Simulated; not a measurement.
# Ligand exchange: Zn(CH3)Br + C2H5NO → Zn(CH3)(NH2) + C2H3BrO

Species: Zn(CH3)Br, singlet; C2H5NO (acetamide) `CC(N)=O`, singlet; Zn(CH3)(NH2), singlet; C2H3BrO (acetyl bromide) `CC(=O)Br`, singlet. The partners trade Br for NH2: Zn–Br and C–NH2 bonds give way to Zn–NH2 and C–Br.

Shapes, held fixed at every level: PBE0-D4/def2-TZVP. Flexible molecules stand in one conformer, not always the lowest. Programs: an electronic-structure code. Electronic energies: no zero-point or thermal term.

(1) Estimate ΔE of this reaction.

## Answers

(1) wB97M-V/def2-TZVPP gives ΔE = +186.0 kJ/mol; the levels span +174.2 to +257.7. The median of the levels is +191.7. No measured value is set beside it here. Relativity is left out for Br, Zn unless named. Core time is wall time times threads, on shared x86 and Arm servers, and rough.

```csv
level,kind,ΔE (kJ/mol),core time (sum over the molecules)
HF/def2-SVP,Hartree–Fock,+257.7,–
HF/def2-TZVPP,Hartree–Fock,+235.0,–
SPW92/def2-TZVPP,LDA,+174.2,12 s
BHLYP-D4/def2-TZVPP,global hybrid,+203.4,27 s
PBE0-D4/def2-TZVPP,global hybrid,+188.1,25 s
r2SCAN0-D4/def2-TZVPP,global hybrid,+194.5,44 s
wB97X-V/def2-TZVPP,range-separated hybrid,+188.9,68 s
wB97M-V/def2-TZVPP,range-separated hybrid,+186.0,95 s
```

Cost: 35 timed runs behind this (inputs of 6 to 9 atoms) needed 0.65 to 59 s of wall time each (median 2.7 s), on 4 threads of various Arm Neoverse and Intel Xeon processors. The hosts were shared, so the times are rough. The program was a development build.
